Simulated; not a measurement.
Correlation energies of `OB1OCCS1` by basis set

```xyz
11

O    -1.987   -1.734    0.368
B    -0.982   -0.834    0.286
O    -0.442   -0.433   -0.906
C     0.447    0.666   -0.762
C     1.075    0.621    0.621
S    -0.211   -0.040    1.730
H    -2.301   -2.008   -0.498
H    -0.122    1.592   -0.894
H     1.200    0.602   -1.551
H     1.940   -0.044    0.651
H     1.383    1.612    0.955
```

Total charge 0; spin multiplicity 1. All single points use the PBE0-D4/def2-TZVP geometry. It is one conformer, not always the lowest. Frozen core, restricted reference, the Gaussian-basis code of the program. CBS rows extrapolate triple and quadruple zeta; past MP2 they add the triple-zeta difference.

| basis | HF (Eh) | MP2 corr. | CCSD corr. | (T) | CCSD(T) total |
| --- | --- | --- | --- | --- | --- |
| def2-SVP | -650.40365 | -0.84802 | ? | -0.02667 | ? |
| def2-TZVPP | -650.83946 | -1.07145 | ? | -0.04732 | ? |
| def2-QZVPP | -650.86233 | -1.15304 | – | – | – |
| CBS(def2) | ? | -1.21347 | ? | as TZ | ? |

Question: Fill in the withheld values. (Best estimate.)

Answer: Computed: def2-SVP CCSD corr.: -0.89317; def2-SVP CCSD(T) total: -651.32349; def2-TZVPP CCSD corr.: -1.10654; def2-TZVPP CCSD(T) total: -651.99332; CBS(def2) HF (Eh): -650.86548; CBS(def2) CCSD corr.: -1.24856; CBS(def2) CCSD(T) total: -652.16136.

Wall-clock times of runs on this molecule (11 atoms): PBE0-D4/def2-SVP single point, 0.65 s; PBE0-D4/def2-TZVPP single point, 2 s; PBE0-D4/def2-QZVPP single point, 7 s; MP2/def2-QZVPP single point, 16 s; CCSD(T)/def2-TZVPP single point, 56 s; PBE0-D4/def2-TZVP vibrational analysis, 2 min. They ran on 4 threads (processor not recorded). The program was a development build.
